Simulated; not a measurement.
The numbers below are computed, except where a source is named.
Ds I, configuration [Rn] 5f14 6d8.75 7s1.25 (fractional occupations, a model configuration). Level of theory: scalar-relativistic Kohn-Sham, exchange-only LDA, spin-polarised, spherical densities, point nucleus; open shells are filled with parallel spins first (spin-orbit coupling, left out, can overturn this in heavy ions) (a radial shooting solver on a logarithmic mesh with Libxc functionals).

Local quantities along the radius. ELF = 1/(1 + alpha^2) is the electron localisation function; alpha = (tau - tau_W)/tau_unif compares the Pauli kinetic energy density with that of the uniform gas (summed over spins). tau is taken from the large components.

r (bohr),ELF,alpha
0.001168,1.000,0.02001
0.001609,0.999,0.02769
0.002198,0.998,0.04046
0.003003,0.996,0.06410
0.004102,0.987,0.1126
0.005604,0.953,0.2228
0.007656,0.807,0.4883
0.01046,0.486,1.028
0.0144,0.333,1.417
0.01968,0.507,0.9866
0.02688,0.732,0.6055
0.03673,0.703,0.6506
0.05018,0.404,1.213
0.06855,0.440,1.128
0.09365,0.693,0.6663
0.129,0.470,1.063
0.1762,0.423,1.168
0.2407,0.704,0.6482
0.3288,0.404,1.214
0.4492,0.461,1.082
0.6137,0.630,0.7667
0.8384,0.454,1.097
1.155,0.509,0.9826
1.577,0.508,0.9851
2.155,0.425,1.164
2.944,0.326,1.439
4.022,0.134,2.539
5.495,0.017,7.570
7.507,0.001,41.14

On this mesh the ELF has minima near r = 0.014, 0.059, 0.15, 0.39, 0.84 bohr, which separate the shells, and maxima near 0.031 (0.75), 0.094 (0.69), 0.24 (0.70), 0.53 (0.63), 1.3 (0.53).

The calculation behind this took 0.53 s on one thread of Arm Neoverse N1. The host was shared with other jobs, which can slow a run.
